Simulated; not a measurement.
Reactions of AlFH₄Si (`F[SiH2][AlH2]`).

Isolated molecules relaxed with PBE0-D4/def2-TZVP; ΔE leaves out vibrations. CBS: MP2 limit from def2 TZ/QZ plus the TZ coupled-cluster correction, frozen cores. This one scheme is used for every species. DFT in def2-TZVPP. For Ge outer-core shells are correlated without core-valence functions, which leaves a few kJ/mol of doubt a bond. Scalar relativity is left out up to krypton. Each species was taken in one conformer, which may not be the lowest. Close contacts that the SMILES don't draw, and that count in the energies: S···Al 2.51 Å in `CC[SiH]([AlH2])S`; Cl···Al 2.51 Å in `F[SiH]([AlH2])[AlH][Cl]`; H···Al 2.01 Å in `[AlH2][S][AlH][SiH3]`; H···Al 1.82 Å in `[AlH2][SiH2][O][AlH][SiH3]`.

| reaction | CCSD(T)/CBS(def2) (kJ/mol) |
| --- | --- |
| `F[SiH2][AlH2]` + `[AlH2][CH2][GeH3]` → `[AlH2][CH2][AlH2]` + `F[SiH2][GeH3]` | -48 |
| `F[SiH2][AlH2]` + `BBC` → `[CH3][AlH][SiH2]F` + `BB` | ? |
| `F[SiH2][AlH2]` + `CC[SiH2]S` → `CC[SiH]([AlH2])S` + `F[SiH3]` | -23 |
| `F[SiH2][AlH2]` + `C[CH2][GeH2][CH3]` → `[CH3][GeH2][CH2][AlH2]` + `C[SiH2]F` | -80 |
| `F[SiH2][AlH2]` + `C[S][AlH][Cl]` → `F[SiH]([AlH2])[AlH][Cl]` + CH₃SH | ? |
| `F[SiH2][AlH2]` + `[SiH3][AlH][SH]` → `[AlH2][S][AlH][SiH3]` + `F[SiH3]` | -142 |
| `F[SiH2][AlH2]` + `[OH][AlH][SiH3]` → `[AlH2][SiH2][O][AlH][SiH3]` + H–F | -34 |
| `F[SiH2][AlH2]` + `B[SiH2]N` → `B[SiH](N)[SiH2]F` + `[AlH3]` | -3 |

Question: Fill in the missing values. (Best estimate.)

Answer: Computed: `F[SiH2][AlH2]` + `BBC` → `[CH3][AlH][SiH2]F` + `BB`: -1.4 kJ/mol; `F[SiH2][AlH2]` + `C[S][AlH][Cl]` → `F[SiH]([AlH2])[AlH][Cl]` + CH₃SH: +88.7 kJ/mol.

Largest T1 diagnostic: 0.015, for `[AlH2][SiH2][O][AlH][SiH3]`.

Wall-clock times of runs on species here (2 to 14 atoms): PBE0-D4/def2-TZVPP single point (24 runs), 0.15 to 8.5 s each; PBE0-D4/def2-TZVP vibrational analysis (21 runs), 1.2 s to 5 min each. They ran on 2 to 4 threads of various AMD EPYC, Arm Neoverse and Intel Xeon processors (where recorded). Some hosts were shared with other jobs. The program was a development build.
